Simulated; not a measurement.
Neutral flerovium, configuration [Rn] 5f14 6d9.5 7s2 7p2 6f0.5 (fractional occupations, a model configuration).

Calculated with a radial shooting solver on a logarithmic mesh with Libxc functionals: Dirac Kohn-Sham, PBE, spin-unpolarised, spherical densities, point nucleus; open shells are shared between the two j in proportion to 2j + 1.

Energy parts (hartree):
total: -49961.0412
kinetic: 75266.3443
electron-nucleus: -142104.1834
Hartree: 17610.5066
exchange-correlation: -733.7087

Orbitals (lengths in bohr, moments of r in powers of bohr):
orbital,occ.,eigenvalue (hartree),<r>,<1/r>,small-component weight
1s1/2,2,-7459.433,0.009360,203.5,2.20e-01
2s1/2,2,-1530.417,0.03848,54.77,5.45e-02
2p1/2,2,-1481.714,0.02983,54.23,5.46e-02
2p3/2,4,-1036.769,0.04370,29.37,4.03e-02
3s1/2,2,-411.5058,0.1026,18.86,1.91e-02
3p1/2,2,-390.2791,0.09506,18.62,1.90e-02
3p3/2,4,-282.2399,0.1198,12.00,1.48e-02
3d3/2,4,-253.3445,0.1020,11.90,1.47e-02
3d5/2,6,-235.5063,0.1086,10.98,1.38e-02
4s1/2,2,-118.7328,0.2206,7.927,7.46e-03
4p1/2,2,-108.7985,0.2167,7.762,7.34e-03
4p3/2,4,-77.83401,0.2616,5.521,5.71e-03
4d3/2,4,-63.72494,0.2528,5.353,5.47e-03
4d5/2,6,-58.87718,0.2644,5.025,5.15e-03
4f5/2,6,-40.38716,0.2435,4.815,4.79e-03
4f7/2,8,-38.95278,0.2489,4.693,4.66e-03
5s1/2,2,-31.53640,0.4355,3.640,2.85e-03
5p1/2,2,-27.16581,0.4431,3.506,2.73e-03
5p3/2,4,-18.19313,0.5304,2.642,2.06e-03
5d3/2,4,-12.21682,0.5586,2.441,1.82e-03
5d5/2,6,-10.97608,0.5838,2.305,1.69e-03
5f5/2,6,-3.88891,0.6668,1.948,1.26e-03
5f7/2,8,-3.61842,0.6826,1.897,1.21e-03
6s1/2,2,-6.17580,0.8804,1.627,8.77e-04
6p1/2,2,-4.58775,0.9381,1.504,7.72e-04
6p3/2,4,-2.63333,1.165,1.134,5.11e-04
6d3/2,3.8,-0.88429,1.472,0.8839,3.17e-04
6d5/2,5.7,-0.72203,1.579,0.8194,2.75e-04
6f5/2,0.214286,-0.01039,26.74,0.04015,3.58e-07
6f7/2,0.285714,-0.01039,26.74,0.04015,3.58e-07
7s1/2,2,-0.71693,2.115,0.6157,1.54e-04
7p1/2,0.666667,-0.37270,2.569,0.5007,1.01e-04
7p3/2,1.33333,-0.19056,3.555,0.3516,4.87e-05

The highest occupied level is 6f7/2 at -0.283 eV. Summed over all electrons, <r^2> = 466.3 bohr^2, which gives a Langevin (diamagnetic) susceptibility term of -369 x 10^-6 cm^3/mol. The density falls to 0.001 e/bohr^3 at r = 4.64 bohr.

Empty levels of this run are not shown, since the potential may be unsettled where no density lies.

The run behind this took 0.83 s of wall time on one thread (processor not recorded).
